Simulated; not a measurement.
Ideal-gas functions of C$_{2}$H$_{2}$O$_{2}$Se, SMILES `O=C1OC[Se]1` at 500 K and 1 bar, from a frequency run at PBE0-D4/def2-TZVP.

Molar mass 137.0 g/mol, point group Cs (symmetry number 1), electronic degeneracy 1, moments of inertia 82.914, 158.405, 238.024 u Å². Harmonic wavenumbers (cm⁻¹, unscaled): 213, 339, 502, 612, 656, 769, 883, 1036, 1062, 1167, 1293, 1497, 1940, 3111, 3188.

Use S(trans) = R[1.5 ln M + 2.5 ln T − 1.1517]; rotational temperatures θ = 24.2544 K / I; S(rot) = R[ln(√π/σ · √(T³/θAθBθC)) + 1.5]; for each mode x = 1.438777 ν̃/T, S = R[x/(eˣ − 1) − ln(1 − e⁻ˣ)] and H = RT x/(eˣ − 1); 1 cm⁻¹ = 0.0119627 kJ/mol; R = 8.31446 J/(mol·K).

**Question.** By hand: the entropy, in J/(mol·K).

**Answer.** Translation 181.0. Rotation: θ = 0.2925, 0.1531, 0.1019 K, giving 117.1. Vibration, mode by mode: 12.51, 8.84, 5.94, 4.61, 4.17, 3.22, 2.49, 1.76, 1.66, 1.30, 0.97, 0.60, 0.21, 0.01, 0.01, in all 48.3. Electronic 0.0. Sum 346.4 J/(mol·K).

**Question.** By hand: H − E and G − E in kJ/mol, counted from the electronic energy.

**Answer.** Zero-point energy ½ × 18268 × 0.0119627 = 109.3; thermal vibration 14.8; translation, rotation and pV give 4 RT = 16.6. H − E = 140.7 kJ/mol, and G − E = 140.7 − 500 × 346.4/1000 = -32.5 kJ/mol.

Vibration gives 14 % of the entropy.

Wall-clock times of runs on this molecule (7 atoms): PBE0-D4/def2-TZVP relaxation, 14 s; PBE0-D4/def2-TZVP vibrational analysis, 74 s. They ran on 4 threads of virtual AMD Turin. The hosts were shared with other jobs. The program was a development build.
